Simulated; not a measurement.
The fermium ion Fm97+, configuration [He] 2s1. Method: scalar-relativistic Kohn-Sham, BLYP, spin-polarised, spherical densities, finite nucleus; open shells are filled with parallel spins first (spin-orbit coupling, left out, can overturn this in heavy ions); Fermi nuclear charge, rms radius 5.89 fm (estimated from 0.836 A^(1/3) + 0.57 fm); computed with a radial shooting solver on a logarithmic mesh with Libxc functionals.

Normalised radial functions P(r) = r R(r), r in bohr:

r         2s down
0.001151   1.6813
0.001511   1.9349
0.001999   2.1979
0.002645   2.4376
0.003472   2.6098
0.004593   2.6670
0.006078   2.5244
0.007978   2.1071
0.01056    1.3081
0.01385    0.1397
0.01833   -1.3919
0.02426   -3.0049
0.03184   -4.2358
0.04212   -4.6850
0.05574   -4.0753
0.07316   -2.7459
0.0968    -1.3191
0.1271    -0.4337
0.1681    -0.0810

2s down (empty): eigenvalue -40273 eV, 1 radial node at r = 0.0142 bohr, <r> = 0.0486 bohr, 90 % of the charge inside 0.0760 bohr.

Time and hardware: the calculation behind this took 0.07 s of wall time on one thread (processor not recorded).
